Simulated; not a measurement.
Task: These are the eigenvalues of the occupied orbitals of an atom or ion with whole-number occupations (eV). Calculated with a radial shooting solver on a logarithmic mesh with Libxc functionals: Dirac Kohn-Sham, relativistic LDA (MacDonald-Vosko exchange, VWN5 correlation), spin-unpolarised, spherical densities, finite nucleus; Fermi nuclear charge, rms radius of each element as measured or else 0.836 A^(1/3) + 0.57 fm.

orbital  eigenvalue
1s1/2     -144667.9
2s1/2     -33466.54
2p1/2     -32693.61
2p3/2     -27166.38
3s1/2     -13066.14
3p1/2     -12768.52
3p3/2     -11292.34
3d3/2     -10911.48

Which element is it, and in what charge state? The configuration may be excited. Open shells, if any, fill j = l - 1/2 first.

Result: Z = 99, einsteinium, charge +80: Es80+ in [Ar] 3d1. The list shows which subshells hold electrons but not how many an open one holds; the 1s level, -5316.4 hartree, gives Z - s = 103.1 by -(Z - s)^2/2, which with screening and relativity narrows Z to a few neighbours, and the depths of the outer levels then fix element, charge and occupations together.

Time and hardware: the run behind this needed 0.06 s (wall time) on one thread (processor not recorded).
